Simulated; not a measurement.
Coupled-cluster run, `C=CBC`.

```yaml
crystal:
  periodic: [false, false, false]
  atoms:
    - {symbol: C, position_ang: [-1.811173, 0.396845, 0.970137]}
    - {symbol: C, position_ang: [-0.942841, -0.124673, 0.097598]}
    - {symbol: B, position_ang: [0.556778, 0.239592, 0.148607]}
    - {symbol: C, position_ang: [1.586980, -0.368933, -0.852996]}
    - {symbol: H, position_ang: [-2.871693, 0.158393, 0.964848]}
    - {symbol: H, position_ang: [-1.475751, 1.092702, 1.734260]}
    - {symbol: H, position_ang: [-1.331104, -0.818750, -0.648527]}
    - {symbol: H, position_ang: [0.894491, 1.017563, 1.001779]}
    - {symbol: H, position_ang: [1.279945, -0.144255, -1.882904]}
    - {symbol: H, position_ang: [2.618057, -0.040711, -0.722150]}
    - {symbol: H, position_ang: [1.561712, -1.464775, -0.790153]}
basis:
  gaussian: {orbitals: def2-TZVPP}
correlation: {method: ccsd_t}
output: {orbitals: {seedname: orbitals}}
```

```sh
$ dft run in.yaml --threads 2 --pin off --events-out ev --progress --plain
```

Output of the program, abridged:

```
Functional definition: HF
1290 factors; integrals over basis functions are off by at most 1.1e-3 eV
mean field evaluation 1: about -3871.4441 eV, gradient 3.5e1 eV
mean field evaluation 2: about -3871.4478 eV, gradient 3.5e1 eV
mean field evaluation 4: about -3874.7454 eV, gradient 3.3e0 eV
mean field evaluation 8: about -3874.7861 eV, gradient 2.2e-4 eV
mean field -3874.78606712 eV, -142.3957615424 hartree, gradient 1.4e-6 eV, S^2 0.000000; 0 other end points of the search recorded, 0 dependent functions left out
4 core orbitals not correlated: weight in the atoms' cores, before any rotation towards them, 1.000 or more for the frozen orbitals, at most 0.000 for the correlated occupied ones
reference -3874.78606712 eV, -142.3957615424 hartree; 11, 11 occupied and 207, 207 virtual orbitals, 1290 factors
second order -16.34322677 eV of doubles, -0.00000000 eV of singles
cycle   1  -17.05831998 eV  change   -7.2e-1 eV  update   8.3e-2
cycle   2  -17.49247439 eV  change   -4.3e-1 eV  update   2.6e-2
cycle   3  -17.56422639 eV  change   -7.2e-2 eV  update   1.1e-2
cycle   4  -17.56063635 eV  change    3.6e-3 eV  update   2.9e-3
cycle   5  -17.56079856 eV  change   -1.6e-4 eV  update   1.0e-3
cycle   6  -17.56082231 eV  change   -2.4e-5 eV  update   3.3e-4
cycle   7  -17.56080163 eV  change    2.1e-5 eV  update   1.1e-4
cycle   8  -17.56083140 eV  change   -3.0e-5 eV  update   5.1e-5
cycle   9  -17.56083297 eV  change   -1.6e-6 eV  update   1.8e-5
perturbative correction -0.72923158 eV, -0.0267987661 hartree
Total energy: -3893.07613166 eV, -143.0679090169 hartree
```

Hardware: 2 threads of a server CPU on a shared host. Wall time 64 s, peak host memory 3.6 GiB.

Correlation energy per correlated electron: -0.831 eV. T1 diagnostic: 0.0106.
